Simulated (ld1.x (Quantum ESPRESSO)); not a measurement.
Pseudopotential generation for Fr (Z = 87): TM, PW91, scalar-relativistic.

ld1.x (Quantum ESPRESSO) 7.5 input, shortened:

```
&input
   title='Fr', zed=87., rel=1, dft='PW91', iswitch=3,
   config='[Rn] 6d0 7s0.5 7p0.5'
 /
 &inputp
   pseudotype=2, tm=.true., lloc=-2, rcloc=3.75,
   nlcc=.true., new_core_ps=.true., rcore=2.20
 /
3
6S  1  0   2.00   0.00  2.20  2.20  0.0
6P  2  1   6.00   0.00  2.90  2.90  0.0
6D  3  2   0.00   0.00  4.20  4.20  0.0
 &test
   configts(1)='6s2 6p6 6d0 7s0.5 7p0.5'
 /
```

Occupied shells without a wave of their own: 7p, 7s. They enter only through the test configuration that unscreens the potential, and ld1.x also counts them in the model core charge.

Results:

| Quantity | Value |
| --- | --- |
| Cutoffs needed | 30 Ry and 50 Ry (the cutoffs (Ry, on a coarse ladder) from which the occupation-weighted sum of valence levels, in a spherical-Bessel basis at the reference potential, stays within 10 and 1 mRy of its value at 400 Ry) |
| Ghost test | no extra level below or beside the all-electron valence levels (s, p, d, f tested) (spherical-Bessel basis up to 400 Ry, 20 bohr box) |
| Largest excitation error | -240 meV (all-electron minus pseudo) for 6s1 6p6 6d0 7s1 7p0, out of 7 test configurations |

ld1.x takes every shell without a wave as core, so the model core holds the 7p, 7s electrons as well and exchange and correlation see them twice. This cancels in the reference configuration, but the file is broken for other ones, and its errors say nothing about a proper core correction.

Generation and tests took about 3.1 s on one core of a shared server CPU.
